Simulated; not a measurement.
Reaction (cleavage of the Al–Si bond): `[AlH2][O][SiH2][AlH2]` + `C[Si](O)(F)Cl` → `C[Si](F)(Cl)[O][AlH2]` + `[AlH2][O][SiH3]`

Gas-phase electronic energies from the program, PBE0-D4/def2-TZVP geometries. CCSD(T)/CBS is the MP2 limit (def2-TZVPP, def2-QZVPP) plus CCSD(T) − MP2 in def2-TZVPP, frozen cores. Functionals use def2-TZVPP. Each species was taken in one conformer, which may not be the lowest.

| level | ΔE (eV) |
| --- | --- |
| ωB97X-V | -1.81 |
| ωB97M-V | -1.88 |
| PBE | -1.55 |
| HF/def2-TZVPP | -2.06 |
| MP2/def2-TZVPP | -1.97 |
| SCS-MP2/def2-TZVPP | -1.99 |
| SCS-MP2/def2-QZVPP | -2.00 |
| HF/CBS(def2) | -2.09 |

(1) What does CCSD(T)/CBS give? (An estimate is asked.)

Largest T1 diagnostic among the species: 0.013.

Results:

(1) The program gave: -1.86 eV. The listed levels differ from it by 0.05, -0.02, 0.31, -0.20, -0.11, -0.13, -0.14, -0.23 eV.

In def2-TZVPP, CCSD(T) changes the Hartree–Fock value by +0.19 eV (the triples alone add +0.03 eV) and MP2 changes it by +0.09 eV. From PBE to PBE0 (25 % exact exchange), in def2-TZVPP and without D4, ΔE moves by −0.09 eV.

CCSD(T)/CBS has its own doubt, a few kJ/mol and more with outer-core shells, so smaller differences from it don't rank the levels.

Wall times of runs on species here (8 to 11 atoms): PBE0-D4/def2-TZVPP single point (4 runs), 0.8 to 6 s each; CCSD(T)/def2-TZVPP single point (4 runs), 6 s to 7 min each. They ran on 2 to 4 threads of various Arm Neoverse and Intel Xeon processors (where recorded). Some hosts were shared with other jobs. The program was a development build.
